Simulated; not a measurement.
Geometry optimisation, DFT r2SCAN, scalar-relativistic, plane waves, PAW.

Input:

```yaml
crystal:
  lattice:
    - [0.0, 5.43, 5.43]
    - [5.43, 0.0, 5.43]
    - [5.43, 5.43, 0.0]
  atoms:
    - { symbol: Si, position: [0.0, 0.0, 0.0] }
    - { symbol: Si, position: [0.125, 0.125, 0.125] }
    - { symbol: Si, position: [0.0, 0.0, 0.5] }
    - { symbol: Si, position: [0.125, 0.125, 0.625] }
    - { symbol: Si, position: [0.0, 0.5, 0.0] }
    - { symbol: Si, position: [0.125, 0.625, 0.125] }
    - { symbol: Si, position: [0.0, 0.5, 0.5] }
    - { symbol: Si, position: [0.125, 0.625, 0.625] }
    - { symbol: Si, position: [0.5, 0.0, 0.0] }
    - { symbol: Si, position: [0.625, 0.125, 0.125] }
    - { symbol: Si, position: [0.5, 0.0, 0.5] }
    - { symbol: Si, position: [0.625, 0.125, 0.625] }
    - { symbol: Si, position: [0.5, 0.5, 0.0] }
    - { symbol: Si, position: [0.625, 0.625, 0.125] }
    - { symbol: Si, position: [0.5, 0.5, 0.5] }
    - { symbol: Si, position: [0.625, 0.625, 0.625] }
    - { symbol: P, position: [0.81090747, 0.80054571, 0.31693183], spin: 1.0 }
magnetization:
  spin_polarized: true
basis:
  ecutwfc: 500.0
kpoints:
  mp_grid: { grid: [2, 2, 2] }
hamiltonian:
  xc: r2scan
  pseudopotentials: { kind: paw, paw: { folder: soft_1 } }
scf:
  occupations: { method: gaussian, width: 0.02 }
  lower_state_search: "off"
relax:
  f_tol: 0.03
  max_steps: 60
  adjacent_minimum: "off"
```

Run as:

```bash
$ dft run input.yaml --threads 4 --pin off --max-ram 10240MiB --backend cpu --events-out ev --progress --plain --runs-dir out
```

Where does it end, and by what steps?

It converged. Limits of this set-up: coarse k mesh. After 5 steps the energy has fallen by 0.614 eV; Si4 moved furthest, 0.21 Å.

```csv
step,energy less start (eV),largest force component (eV/Å),accepted
0,0.0000,2.222,yes
1,-0.4753,0.885,yes
2,-0.6013,0.117,yes
3,-0.6120,0.088,yes
4,-0.6134,0.038,yes
5,-0.6137,0.003,yes
```

```xyz
17
Lattice="0.0000 5.4300 5.4300 5.4300 0.0000 5.4300 5.4300 5.4300 0.0000" Properties=species:S:1:pos:R:3
Si -0.053 -0.044 0.079
Si 1.320 1.322 1.372
Si 2.599 2.604 -0.118
Si 3.950 3.956 1.233
Si 2.693 0.038 2.746
Si 3.986 1.403 4.119
Si 5.378 2.805 2.661
Si 6.749 4.096 4.032
Si 0.034 2.693 2.747
Si 1.405 3.985 4.118
Si 2.796 5.386 2.660
Si 4.089 6.752 4.033
Si 2.833 2.834 5.546
Si 4.184 4.185 6.898
Si 5.463 5.467 5.406
Si 6.836 6.833 6.699
P 6.106 6.109 8.819
```

The run took 2.9 min on 4 threads of Arm Neoverse V2 (shared host), peak memory 1.7 GiB.
